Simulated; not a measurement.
Consider the formal hydrolysis of a C–O bond: `O=COC(F)[SiH3]` + H₂O → `O=CO` + `OC(F)[SiH3]`.

Computed with an electronic-structure code on PBE0-D4/def2-TZVP structures; ΔE is electronic, products minus reactants. CCSD(T)/CBS adds triple-zeta CCSD(T) − MP2 to the extrapolated MP2 energy (def2 sets, frozen cores). This one scheme is used for every species. DFT in def2-TZVPP. Each species was taken in one conformer, which may not be the lowest.

| level | ΔE (kcal/mol) | difference from CCSD(T)/CBS |
| --- | --- | --- |
| ωB97X-V | -2.6 | -1.8 |
| B2PLYP | -2.7 | -1.9 |
| r2SCAN | -2.9 | -2.1 |
| PBE0 | -3.6 | -2.8 |
| CCSD/def2-TZVPP | -1.8 | -1.0 |
| CCSD(T)/def2-TZVPP | -1.4 | -0.6 |
| HF/def2-QZVPP | -3.3 | -2.5 |
| MP2/def2-QZVPP | -0.8 | 0.0 |
| SCS-MP2/def2-QZVPP | -1.2 | -0.4 |
| CCSD/CBS(def2) | -1.3 | -0.5 |
| CCSD(T)/CBS | -0.8 | 0 |

Largest T1 diagnostic among the species: 0.016.

In def2-TZVPP, CCSD(T) changes the Hartree–Fock value by +2.2 kcal/mol (the triples alone add +0.4 kcal/mol) and MP2 changes it by +2.4 kcal/mol. The D4 term adds +1.2 kcal/mol with B3LYP and +0.7 kcal/mol with PBE0; it sums over pairs of atoms, weighted by their polarisabilities, and B3LYP, whose exchange is more repulsive, gets the larger term.

B3LYP here is the variant with VWN-RPA as its local correlation; programs differ in this.

CCSD(T)/CBS has its own doubt, a few kJ/mol and more with outer-core shells, so smaller differences from it don't rank the levels.

Wall-clock times of runs on species here (3 to 11 atoms): PBE0-D4/def2-TZVPP single point (4 runs), 0.2 to 3.6 s each on 2 to 4 threads; CCSD(T)/def2-QZVPP single point (2 runs), 1.4 s to 8 min each on 2 threads. They ran on AMD EPYC or Arm Neoverse V1 (where recorded). Some hosts were shared with other jobs. The program was a development build.
